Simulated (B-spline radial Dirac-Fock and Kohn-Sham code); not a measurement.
## Characteristic X-ray lines: Rf³⁴⁺

System: rutherfordium as Rf³⁴⁺, [Xe] 4f14 5d2 (predicted ground configuration).

Level of theory: Dirac-Fock energy differences between relaxed states, corrected for Breit and QED terms; a radial atomic solver. A line energy is the difference of two single-hole energies; the list is a selection of electric-dipole transitions between resolved j subshells. The model has no electron correlation.

```
        line  energy (eV)  wavelength (Å)
        K-O3     156648.2        0.079148
        K-O2     156495.3        0.079226
 Kβ2' (K-N3)     155282.2        0.079844
Kβ2'' (K-N2)     154799.6        0.080093
  Kβ1 (K-M3)     150787.4        0.082225
  Kβ3 (K-M2)     149082.1        0.083165
  Kα1 (K-L3)     133928.4        0.092575
  Kα2 (K-L2)     126826.3        0.097759
 Lγ4 (L1-O3)      30825.5         0.40221
       L1-O2      30672.6         0.40422
       L2-O1      29566.7         0.41934
 Lγ3 (L1-N3)      29459.5         0.42086
```

Values without a named source are computed, but for edge energies of neutral atoms, which are taken from tables.
